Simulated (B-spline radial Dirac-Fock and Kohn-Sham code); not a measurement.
# Form factor and incoherent scattering function of Sc

System: the free scandium atom, configuration [Ar] 3d2 4s1 (an excited configuration).

These are calculated numbers from an atomic code on a B-spline grid; the model is relativistic Hartree-Fock (Dirac-Fock) wave functions, averaged over the configuration. f₀ is the Fourier transform of the spherical electron density, S the Waller-Hartree incoherent function, and s = sin θ/λ.

```tsv
s (Å⁻¹)	f₀	S
0	21.000	0.000
0.03	20.700	0.474
0.04	20.482	0.787
0.05	20.222	1.136
0.07	19.610	1.851
0.09	18.936	2.521
0.12	17.908	3.432
0.15	16.907	4.291
0.2	15.312	5.665
0.26	13.518	7.174
0.33	11.673	8.713
0.43	9.654	10.522
0.56	8.017	12.245
0.72	6.883	13.672
0.93	5.832	15.042
1.21	4.518	16.498
1.56	3.143	17.798
2.03	2.040	18.819
2.62	1.455	19.496
3.4	1.153	20.028
4.4	0.903	20.463
5.69	0.632	20.764
7.37	0.381	20.920
```

f₀ starts at the number of electrons, 21, and has fallen to half at s ≈ 0.39 Å⁻¹. The sum of ⟨r²⟩ over the electrons is 47.18 bohr². It fixes the forward electron scattering factor, f_e(0) = (a₀/3)Σ⟨r²⟩ = 8.323 Å.
